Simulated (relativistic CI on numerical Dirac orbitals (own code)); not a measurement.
# Ions with 18 electrons, Pt60+ to Bk79+

Computed by Dirac-Coulomb-Breit CI, orbitals from a KLI potential per configuration, QED by a radiative potential, unscaled Slater integrals (own radial code, finite nucleus).

Configurations in the expansion (outside the closed core [Ne]): 3s2 3p6, 3s2 3p5 3d, 3s 3p6 3d, 3s2 3p5 4s, 3p6 3d2, 3p5 3d3, 3p5 3d2 4s. Double excitations out of closed p, d and f shells are left out; levels of such configurations are missing from the list, as are those of other unlisted configurations, and high levels can miss mixing partners.

Energies above each ion's lowest level, in eV. Levels are followed by their leading LS label, which can pass from one level to another where the coupling changes.

| Ion | 3s2 3p6 1S_0 | 3s2 3p5 3d 3P°_0 | 3s2 3p5 3d 3P°_1 | 3s2 3p5 3d 3F°_3 | 3s2 3p5 3d 3D°_2 |
| --- | --- | --- | --- | --- | --- |
| Pt60+ | 0 | 253.9 | 266.48 | 270.39 | 275.03 |
| Au61+ | 0 | 258.18 | 271.04 | 274.87 | 279.61 |
| Hg62+ | 0 | 262.47 | 275.63 | 279.37 | 284.22 |
| Tl63+ | 0 | 266.79 | 280.23 | 283.89 | 288.84 |
| Pb64+ | 0 | 271.13 | 284.85 | 288.42 | 293.48 |
| Bi65+ | 0 | 275.48 | 289.5 | 292.98 | 298.15 |
| At67+ | 0 | 284.26 | 298.84 | 302.14 | 307.53 |
| Rn68+ | 0 | 288.68 | 303.54 | 306.76 | 312.25 |
| Fr69+ | 0 | 293.13 | 308.27 | 311.39 | 317 |
| Ra70+ | 0 | 297.59 | 313.01 | 316.04 | 321.76 |
| Ac71+ | 0 | 302.08 | 317.77 | 320.72 | 326.55 |
| Th72+ | 0 | 306.59 | 322.56 | 325.41 | 331.36 |
| Pa73+ | ? | ? | ? | ? | ? |
| Cm78+ | 0 | 334.13 | 351.7 | 354 | 360.67 |
| Bk79+ | 0 | 338.8 | 356.64 | 358.83 | 365.63 |

Task: Fill in the row of Pa73+.

Result: 3s2 3p6 1S_0 0, 3s2 3p5 3d 3P°_0 311.12, 3s2 3p5 3d 3P°_1 327.36, 3s2 3p5 3d 3F°_3 330.12, 3s2 3p5 3d 3D°_2 336.19 (eV).

The lowest level keeps the configuration 3s2 3p6 and J = 0 throughout.

Between Z = 90 and 97 the energy of 3s2 3p5 3d 3P°_0 follows a local power law Z^1.3. For orientation: electrostatic splittings inside a shell grow about linearly with the screened charge, excitations that change n as its square, and fine structure as its fourth power; written in Z itself the exponents are larger, since the screened charge grows faster in proportion.

Time and hardware: 15 timed runs behind this took 0.16 to 0.17 s of wall time each (median 0.16 s), on one thread of Intel Xeon 6975P-C (Granite Rapids). The hosts were shared with other jobs.
